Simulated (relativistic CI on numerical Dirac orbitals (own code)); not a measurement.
A reference radial Dirac CI calculation of Db gave the lowest total energy -39591.95345 Ha in 37 SCF steps, from this input:

```
atom Db  Z=105  charge=0  electrons=105
nucleus A=268  rms_radius_fm=5.9599
hamiltonian dirac-coulomb  breit=on  qed=on  c_scale=1
orbitals kli  potential=per-configuration
slater_scale 1
correlation none
mixing on
grid step=0.0125 r_max=323.6
scf mixing=0.4 start=green max_iterations=150 tolerance=2e-08 node_fill=0.05
configurations
  [Rn] 5f14 6d3 7s2
  [Rn] 5f14 6d2 7s2 7p
  [Rn] 5f14 6d 7s2 7p2
end
```

One setting was then changed (and the iteration limit cut to 86), and the output read:

```
SCF 1: [Rn] 5f14 6d3 7s2
 iter      energy (Ha)   residual   last orbital (Ha)
    1    -39667.569434   3.00e+00     -0.49445
    2    -39692.659860   1.24e+00     -0.22244
    3    -39696.126299   7.32e-01     -0.31752
    4    -39695.237954   2.25e-01     -0.29231
    5    -39695.317306   3.49e-02     -0.30002
    6    -39695.236532   1.39e-02     -0.30095
    7    -39695.294069   2.00e-03     -0.30116
    8    -39695.293663   9.76e-04     -0.30024
    9    -39695.297283   5.53e-04     -0.30037
   10    -39695.296007   3.62e-05     -0.30034
   11    -39695.295950   5.53e-06     -0.30034
   12    -39695.295944   1.69e-07     -0.30033
   13    -39695.295944   1.01e-07     -0.30033
   14    -39695.295944   3.27e-08     -0.30033
   15    -39695.295944   4.32e-09     -0.30033
SCF 2: [Rn] 5f14 6d2 7s2 7p
 iter      energy (Ha)   residual   last orbital (Ha)
    1    -39668.505261   2.99e+00     -0.15777
    2    -39693.402599   1.25e+00     -0.10183
    3    -39695.899743   6.91e-01     -0.13416
    4    -39695.414131   2.32e-01     -0.11257
    5    -39695.273766   2.97e-02     -0.10187
    6    -39695.224868   9.60e-03     -0.09962
    7    -39695.260158   1.99e-03     -0.09887
    8    -39695.265099   8.51e-04     -0.09812
    9    -39695.260424   8.81e-04     -0.09809
   10    -39695.262797   8.14e-06     -0.09809
   11    -39695.262817   4.49e-06     -0.09808
   12    -39695.262810   2.82e-07     -0.09808
   13    -39695.262811   1.97e-07     -0.09808
   14    -39695.262811   1.01e-07     -0.09808
   15    -39695.262810   6.44e-09     -0.09808
SCF 3: [Rn] 5f14 6d 7s2 7p2
 iter      energy (Ha)   residual   last orbital (Ha)
    1    -39669.274592   2.97e+00     -0.15777
    2    -39693.788660   1.27e+00     -0.10973
    3    -39695.641892   6.53e-01     -0.11958
    4    -39695.130593   1.15e-01     -0.11821
    5    -39695.134362   2.12e-02     -0.11778
    6    -39695.138128   5.60e-03     -0.11786
    7    -39695.170321   6.84e-03     -0.11782
    8    -39695.152237   3.81e-04     -0.11773
    9    -39695.153785   8.64e-04     -0.11774
   10    -39695.151282   2.61e-06     -0.11775
   11    -39695.151279   5.25e-07     -0.11774
   12    -39695.151278   9.33e-08     -0.11774
   13    -39695.151279   5.02e-08     -0.11774
   14    -39695.151278   2.55e-08     -0.11774
   15    -39695.151278   1.26e-09     -0.11774
orbital energies (Ha): 5f5/2 -0.7129  5f7/2 -0.6064  6s -2.9459  6p1/2 -1.9240  6p3/2 -1.1288  7s -0.3003  6d3/2 -0.1692  6d5/2 -0.1417
configuration averages (Ha): Dirac-Coulomb, Breit, QED
  6d3                         -39695.295944   61.081756   44.252105
  6d2 7p                      -39695.262810   61.082129   44.252402
  6d 7p2                      -39695.151278   61.082474   44.252741
levels: no., configuration, term, J, E (cm-1), weight
   1 6d2 7p                 4G*  5/2              0.0  0.60
   2 6d3                    4F   3/2            571.3  0.49
   3 6d2 7p                 4F*  3/2          10315.0  0.49
   4 6d3                    4F   5/2          12291.5  0.82
   5 6d2 7p                 4D*  1/2          14802.2  0.47
   6 6d3                    4P   3/2          14852.4  0.36
   7 6d2 7p                 4G*  7/2          14853.4  0.84
   8 6d3                    4F   7/2          16520.8  0.43
   9 6d3                    4P   1/2          16806.1  0.57
  10 6d3                    2G   9/2          17714.2  0.43
  11 6d2 7p                 2D*  5/2          17726.9  0.31
  12 6d2 7p                 2D*  3/2          20619.9  0.49
  13 6d2 7p                 4F*  5/2          21798.5  0.73
  14 6d2 7p                 4P*  1/2          22196.3  0.36
lowest total energy -39590.105453 Ha
end: converged
```

(1) Which setting was changed?
A. SCF mixing
B. Breit term
C. configuration list
D. node fill of the KLI weights

## Answers

(1) D. The node fill of the KLI weights 50. This setting is bad on purpose; its numbers may not be properties of the ion.
